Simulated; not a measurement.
Ionisation of the radium ion Ra+, [Rn] 7s1, to [Rn] as the strength of local exchange is varied. Method: Dirac Kohn-Sham, Slater X-alpha exchange (alpha = 2/3 is LDA exchange), no correlation, spin-unpolarised, spherical densities, finite nucleus; Fermi nuclear charge, rms radius 5.7211 fm; computed with a radial shooting solver on a logarithmic mesh with Libxc functionals.

alpha = 0.559: E(Ra+) (hartree) -24948.8363; exchange (hartree) -350.4733; IE (eV) 8.952; -e of the level emptied (eV) 6.563 (7s1/2); <r> of it (bohr) 4.498
alpha = 0.562: E(Ra+) (hartree) -24950.7173; exchange (hartree) -352.3806; IE (eV) 8.967; -e of the level emptied (eV) 6.578 (7s1/2); <r> of it (bohr) 4.494
alpha = 0.583: E(Ra+) (hartree) -24963.8880; exchange (hartree) -365.7402; IE (eV) 9.070; -e of the level emptied (eV) 6.678 (7s1/2); <r> of it (bohr) 4.467
alpha = 0.597: E(Ra+) (hartree) -24972.6723; exchange (hartree) -374.6543; IE (eV) 9.139; -e of the level emptied (eV) 6.746 (7s1/2); <r> of it (bohr) 4.450
alpha = 0.633: E(Ra+) (hartree) -24995.2747; exchange (hartree) -397.6044; IE (eV) 9.318; -e of the level emptied (eV) 6.921 (7s1/2); <r> of it (bohr) 4.405
alpha = 0.667: E(Ra+) (hartree) -25016.6401; exchange (hartree) -419.3169; IE (eV) 9.488; -e of the level emptied (eV) 7.089 (7s1/2); <r> of it (bohr) 4.364
alpha = 0.803: E(Ra+) (hartree) -25102.2832; exchange (hartree) -506.5295; IE (eV) 10.184; -e of the level emptied (eV) 7.778 (7s1/2); <r> of it (bohr) 4.209

NIST Atomic Spectra Database: 10.147 eV (measured). The Delta-SCF value meets it near alpha = 0.80. Spin polarisation and multiplet splitting are left out, so open shells lie too high by an amount that depends on their filling.

Beside tabulated values, note that spin-unpolarised runs miss the spin-polarisation part of the exchange energy of open shells.

Run times: 14 timed runs behind this needed 0.18 to 0.19 s of wall time each (median 0.18 s), on one thread (processor not recorded).
